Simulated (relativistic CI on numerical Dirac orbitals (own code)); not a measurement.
Calculated at this level of theory: Dirac-Coulomb-Breit CI, KLI orbitals optimised for each configuration, model QED (radiative potential, 1s self-energy scaled to tabulated hydrogen-like ionisation energies), unscaled Slater integrals (own radial code, finite nucleus).

The strongest absorption lines from the ground level of an ion, among the configurations computed and to levels below about 920 eV (vacuum wavelength in Å, gf): 13.585 (0.44), 27.075 (4), 27.506 (1), 29.014 (1.4), 39.952 (4), 43.332 (1.1), 44.685 (1.7), 46.265 (0.73).

Question: Which ion is it?
A. Fr LIII
B. Pa LV
C. Fr LI
D. Bi XLVII

Answer: C. Fr LI has 37 electrons and the ground level 4s2 4p6 4d 2D_3/2; the strongest line goes to 4s2 4p5 4d2 2D°_3/2. The pattern of lines fixes the number of electrons, and along that sequence the line energies rise steadily with the charge (about as its square where n changes within one kind of shell, about linearly where n is kept but much faster in heavy ions where fine structure, which grows about as Z⁴, sets the gap, and irregularly where shells cross), which fixes Z. Configurations outside the model, such as inner-shell arrays, can give stronger lines. At this charge energies of transitions that change n are usually good to better than 1 %, and those within a shell (Δn = 0) to a few per cent.

LS names give the leading component of a level, which can be under half, so a name can repeat, a term be missing and a line seem to break the LS rules.

The calculation behind this took 1.1 s on one thread of Intel Xeon 6975P-C (Granite Rapids). The host was shared with other jobs.
